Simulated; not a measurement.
Correlation energies from several functionals, in hartree. Species: Ar3+ [Ne] 3s2 3p3; Am [Rn] 5f7 7s2. All-electron calculation, non-relativistic Kohn-Sham, PBE, spin-polarised, spherical densities, point nucleus. Program: a radial shooting solver on a logarithmic mesh with Libxc functionals. Every spin shell is full or empty, so the densities are truly spherical. Functionals are evaluated on that one density, not self-consistently.

| functional | Ar3+ | Am |
|---|---|---|
| PW92 | -1.2300 | -10.017 |
| PZ | -1.2234 | -10.021 |
| Chachiyo | -1.2056 | -9.9052 |
| PBE | -0.56446 | -5.9723 |
| LYP | -0.62046 | -5.1573 |
| PW91 | -0.62622 | -6.3962 |
| SCAN | -0.56431 | -6.0411 |
| r2SCAN | -0.56992 | -6.0531 |
| B95 | -0.67747 | -7.4560 |

Of two timed runs behind this, the shorter took 0.19 s of wall time and the longer 0.5 s, on one thread (processor not recorded).
